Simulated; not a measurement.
Question: Rf2+, 102 electrons, occupied as [Rn] 5f14 7s2 (the NIST ground configuration). Method: scalar-relativistic Kohn-Sham, BLYP, spin-polarised, spherical densities, finite nucleus; Fermi nuclear charge, rms radius 5.95 fm (estimated from 0.836 A^(1/3) + 0.57 fm); computed with a radial shooting solver on a logarithmic mesh with Libxc functionals. Some entries of the table are withheld. Estimate them.

| orbital | occ. | eigenvalue (hartree) | r(max) (bohr) | <r^2> (bohr^2) |
|---|---|---|---|---|
| 1s | 2 | -5794.473 | 0.006353 | 0.0001811 |
| 2s | 2 | -1139.246 | 0.03947 | 0.002660 |
| 2p | 6 | -897.9129 | 0.03521 | 0.002576 |
| 3s | 2 | -299.0363 | 0.1129 | 0.01713 |
| 3p | 6 | -233.8179 | 0.1190 | 0.01949 |
| 3d | 10 | -187.7338 | (1) | 0.01645 |
| 4s | 2 | -81.97331 | 0.2503 | 0.07717 |
| 4p | 6 | -60.78979 | 0.2739 | 0.09386 |
| 4d | 10 | -43.22668 | 0.2764 | (2) |
| 4f | 14 | (3) | 0.2349 | 0.09406 |
| 5s | 2 | -19.92945 | 0.5050 | 0.3083 |
| 5p | 6 | -13.04646 | 0.5694 | 0.4036 |
| 5d | 10 | -6.90970 | 0.6317 | 0.5374 |
| 6s | 2 | -3.52030 | 1.046 | 1.448 |
| 6p | 6 | -1.90049 | 1.278 | 2.340 |
| 5f | 14 | -1.32385 | 0.7415 | 1.053 |
| 7s | 2 | -0.74637 | 2.537 | 8.930 |
| 6d | 0 | -0.66830 | 1.818 | 5.780 |
| 7p | 0 | -0.46809 | 3.387 | 15.76 |

Answer: 
(1) 3d r(max) (bohr): 0.09803
(2) 4d <r^2> (bohr^2): 0.1013
(3) 4f eigenvalue (hartree): -25.92983

Run time: the calculation behind this took 0.36 s (wall time) on one thread (processor not recorded).
